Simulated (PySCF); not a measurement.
Species: InMe2(hfac), C7H7F6InO2.
Cartesian coordinates in Å at the PBE0-D3(BJ)/def2-SVP level; atoms count from 1:
```xyz
23
C7H7F6InO2 angstrom
In     1.322    0.139    1.352
C      0.270    0.193    3.213
H     -0.461    1.013    3.182
H      0.947    0.342    4.064
H     -0.267   -0.758    3.342
C      3.229    0.157    0.385
H      3.315   -0.747   -0.236
H      4.055    0.177    1.109
H      3.296    1.042   -0.264
O      0.081    1.467    0.060
C     -0.773    1.157   -0.802
C     -1.393    2.372   -1.511
F     -0.511    2.875   -2.374
F     -1.702    3.313   -0.631
F     -2.496    2.058   -2.189
C     -1.186   -0.118   -1.207
C     -0.656   -1.297   -0.671
C     -1.235   -2.633   -1.167
F     -0.269   -3.524   -1.343
F     -1.900   -2.504   -2.314
F     -2.082   -3.109   -0.255
O      0.226   -1.429    0.208
H     -1.952   -0.194   -1.975
```

Mayer bond orders were computed from the PBE0/pcSseg-1 (def2-TZVP on In) density (PySCF). The structure is a single PBE0-D3(BJ)/def2-SVP conformer in the gas phase; no vibrational or solvent corrections. Atoms past krypton carry effective core potentials; spin–orbit coupling is left out.

Question: Rank these bonds by Mayer order, highest first.
A. C18–F21
B. C17–O22
C. C17–C18
D. C16–C17
E. In1–O22

Answer: B (1.51), D (1.26), A (1.01), C (0.94), E (0.31).

Question: Set the orders of all bonds between heavy atoms beside their lengths and the difference of the ESP-fitted charges at their ends.

Answer: 
```tsv
bond	Mayer order	length (Å)	q(first) − q(second) (e)
O10–C11	1.515	1.252	-1.052
C17–O22	1.515	1.252	+1.072
C11–C16	1.267	1.400	+1.224
C16–C17	1.265	1.400	-1.241
C18–F19	1.024	1.326	+0.603
C12–F14	1.023	1.326	+0.630
In1–C2	1.009	2.139	+1.841
In1–C6	1.009	2.138	+1.745
C12–F13	1.009	1.332	+0.633
C18–F21	1.008	1.332	+0.606
C12–F15	1.001	1.332	+0.622
C18–F20	1.001	1.332	+0.594
C17–C18	0.938	1.538	+0.112
C11–C12	0.937	1.538	+0.072
In1–O10	0.313	2.230	+1.540
In1–O22	0.313	2.229	+1.542
```

Mayer orders depend on the basis set.

Timing: the PBE0/pcSseg-1 In:def2-TZVP NMR shielding run behind this (23 atoms in its input) took 62 s (wall time) on 2 threads of AMD EPYC 9R45, with a peak memory of 2.7 GiB. The host was shared with other jobs, which can slow a run.
